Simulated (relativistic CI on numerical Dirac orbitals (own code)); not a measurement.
Calculated at this level of theory: Dirac-Coulomb-Breit CI, separate exchange-only KLI orbitals for each configuration, a model potential for QED, unscaled Slater integrals (own radial code, finite nucleus).

The strongest absorption lines from the ground level of an ion, among the configurations computed and to levels below about 3410 eV (vacuum wavelength in nm, gf): 0.36821 (0.55), 0.37201 (0.76), 0.37416 (0.57), 0.37509 (0.62), 0.39688 (0.69), 0.41238 (0.69), 1.8300 (1.5), 1.9261 (0.52).

**Question.** Which ion is it?
A. Th⁶⁴⁺
B. Th⁶⁶⁺
C. Hg⁵⁴⁺
D. At⁵⁹⁺

**Answer.** A. Th⁶⁴⁺ has 26 electrons and the ground level 3s²3p⁶3d⁸ ³F4; the strongest line goes to 3s²3p⁵3d⁹ ³D°3. The pattern of lines fixes the number of electrons, and along that sequence the line energies rise steadily with the charge (about as its square where n changes within one kind of shell, about linearly where n is kept but much faster in heavy ions where fine structure, which grows about as Z⁴, sets the gap, and irregularly where shells cross), which fixes Z. Configurations outside the model, such as inner-shell arrays, can give stronger lines. At this charge energies of transitions that change n are usually good to better than 1 %, and those within a shell (Δn = 0) to a few per cent.

LS names give the leading component of a level, which can be under half, so a name can repeat, a term be missing and a line seem to break the LS rules.

The calculation behind this took 1.6 s of wall time on one thread (processor not recorded).
